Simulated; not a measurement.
Results of a calculation; reference values are marked as such.
Fm2+, 98 electrons, occupied as [Xe] 4f14 5d10 5f13 6s1 6p6 (not the ground configuration).

Code: a radial shooting solver on a logarithmic mesh with Libxc functionals. Model: Dirac Kohn-Sham, PBEsol, spin-unpolarised, spherical densities, finite nucleus; open shells are shared between the two j in proportion to 2j + 1; Fermi nuclear charge, rms radius 5.89 fm (estimated from 0.836 A^(1/3) + 0.57 fm).

Energy parts (hartree):
| part | energy |
|---|---|
| total | -34870.2884 |
| kinetic | 44867.8278 |
| electron-nucleus | -91995.4108 |
| Hartree | 12809.7151 |
| exchange-correlation | -552.4205 |

Orbitals (lengths in bohr, moments of r in powers of bohr; <r^-3> diverges for s and p1/2; r(max) is where P^2 peaks; r(90%) holds 90 % of the orbital's charge):
| orbital | occ. | eigenvalue (hartree) | <1/r> | r(max) | r(90%) | <r^-3> |
|---|---|---|---|---|---|---|
| 1s1/2 | 2 | -5222.369 | 143.4 | 0.006924 | 0.0225 | - |
| 2s1/2 | 2 | -1008.098 | 37.01 | 0.04255 | 0.0789 | - |
| 2p1/2 | 2 | -976.5960 | 37.09 | 0.02952 | 0.0677 | - |
| 2p3/2 | 4 | -761.8564 | 25.12 | 0.03955 | 0.0828 | 48040 |
| 3s1/2 | 2 | -261.3578 | 13.32 | 0.1207 | 0.192 | - |
| 3p1/2 | 2 | -246.5790 | 13.25 | 0.1110 | 0.184 | - |
| 3p3/2 | 4 | -196.0321 | 10.07 | 0.1308 | 0.212 | 12370 |
| 3d3/2 | 4 | -172.6922 | 9.977 | 0.09982 | 0.188 | 2220 |
| 3d5/2 | 6 | -162.9752 | 9.396 | 0.1049 | 0.196 | 1619 |
| 4s1/2 | 2 | -69.98482 | 5.716 | 0.2677 | 0.400 | - |
| 4p1/2 | 2 | -63.07789 | 5.613 | 0.2627 | 0.400 | - |
| 4p3/2 | 4 | -49.35445 | 4.523 | 0.2999 | 0.454 | 3417 |
| 4d3/2 | 4 | -38.42410 | 4.351 | 0.2865 | 0.456 | 586.5 |
| 4d5/2 | 6 | -35.98700 | 4.146 | 0.2968 | 0.471 | 414.8 |
| 4f5/2 | 6 | -21.57594 | 3.908 | 0.2475 | 0.464 | 107.6 |
| 4f7/2 | 8 | -20.89908 | 3.831 | 0.2519 | 0.472 | 99.48 |
| 5s1/2 | 2 | -16.42201 | 2.596 | 0.5443 | 0.800 | - |
| 5p1/2 | 2 | -13.56049 | 2.486 | 0.5550 | 0.831 | - |
| 5p3/2 | 4 | -10.00418 | 2.066 | 0.6294 | 0.947 | 878.8 |
| 5d3/2 | 4 | -5.81374 | 1.845 | 0.6663 | 1.06 | 129.0 |
| 5d5/2 | 6 | -5.28947 | 1.761 | 0.6897 | 1.10 | 89.31 |
| 6s1/2 | 1 | -2.72898 | 1.071 | 1.145 | 1.79 | - |
| 6p1/2 | 2 | -1.88270 | 0.9494 | 1.241 | 2.03 | - |
| 6p3/2 | 4 | -1.34366 | 0.7680 | 1.463 | 2.43 | 122.6 |
| 5f5/2 | 5.57143 | -0.74610 | 1.223 | 0.8212 | 1.78 | 11.98 |
| 5f7/2 | 7.42857 | -0.67503 | 1.181 | 0.8394 | 1.86 | 10.61 |
| 7s1/2 | 0 | -0.57579 | 0.3920 | 2.865 | 4.60 | - |
| 6d3/2 | 0 | -0.50125 | 0.4964 | 2.033 | 3.90 | 7.732 |
| 6d5/2 | 0 | -0.47108 | 0.4679 | 2.150 | 4.11 | 5.041 |

The highest occupied level is 5f7/2 at -18.368 eV. Summed over all electrons, <r^2> = 52.97 bohr^2, which gives a Langevin (diamagnetic) susceptibility term of -41.9 x 10^-6 cm^3/mol. The density falls to 0.001 e/bohr^3 at r = 3.55 bohr. The electron density at the nucleus is 1.215e+07 e/bohr^3.

Time and hardware: the calculation behind this took 0.28 s of wall time on one thread (processor not recorded).
